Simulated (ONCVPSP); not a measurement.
Cutoff test, Sr, ONCV

ONCVPSP 4.0.1 input, shortened (lines: element, Z, core and valence counts, functional; n l f; lmax; l rc ep ncon nbas qcut; lloc lpopt rc5 dvloc0; l nproj debl; icmod fcfact rcfact), PBE, fully relativistic:

```
  Sr 38.00    6    3        4      upf
    1    0    2.00
    2    0    2.00
    2    1    6.00
    3    0    2.00
    3    1    6.00
    3    2   10.00
    4    0    2.00
    4    1    6.00
    5    0    1.00
    2
    0    2.25    0.00    5   10    6.70
    1    1.60    0.00    3    7    6.20
    2    2.15    0.12    3    7    5.10
    4    4    1.05   -1.00
    0    2    2.20
    1    3    2.70
    2    2    3.60
    1    0.45    0.00
```

Open shells are filled in proportion to 2j + 1.

In the d channel the program set the typed energies aside and used 0.050, 3.650 Ha (j = l + 1/2; the other j can differ).

Task: For each optimised wave give the share of its norm inside rc, the residual kinetic energy above qcut (Ha) and the cutoffs (Ha) for errors of 10, 1, 0.1 and 0.01 mHa per electron.

Result:

```tsv
wave	norm inside rc	residual KE	10 mHa	1 mHa	0.1 mHa	0.01 mHa
4s	0.954	1.6e-07	10.2	13.8	16.6	18.8
5s	0.077	7.3e-08	7.1	12.1	15.5	18.2
4p j=3/2	0.577	7.6e-05	5.7	14.3	19.0	63.6
p projector 2 j=3/2	0.072	1.7e-04	6.5	15.4	20.7	53.8
p projector 3 j=3/2	0.064	6.7e-04	12.8	18.3	34.0	99.8
4p j=1/2	0.600	7.6e-05	5.8	14.1	19.0	64.0
p projector 2 j=1/2	0.072	1.8e-04	6.6	15.3	20.9	61.2
p projector 3 j=1/2	0.066	6.9e-04	12.4	18.4	33.9	89.5
d projector 1 j=5/2	0.148	1.7e-05	6.3	9.0	11.3	15.3
d projector 2 j=5/2	0.138	2.9e-03	11.1	17.4	50.4	73.5
d projector 1 j=3/2	0.398	2.8e-05	7.0	9.7	11.8	20.5
d projector 2 j=3/2	0.139	3.1e-03	11.2	18.5	51.0	76.7
```

The occupied waves need 14 Ha and 19 Ha for 1 and 0.1 mHa. Note: ghosts flagged at negative energy: d5/2 at -1020.8 eV; GHOST(+) flagged for s at 108.3 eV. A true bound ghost makes a file unfit for plane-wave use.

Timing: the ONCVPSP run behind this took 4.5 s (wall time) on one thread (processor not recorded).
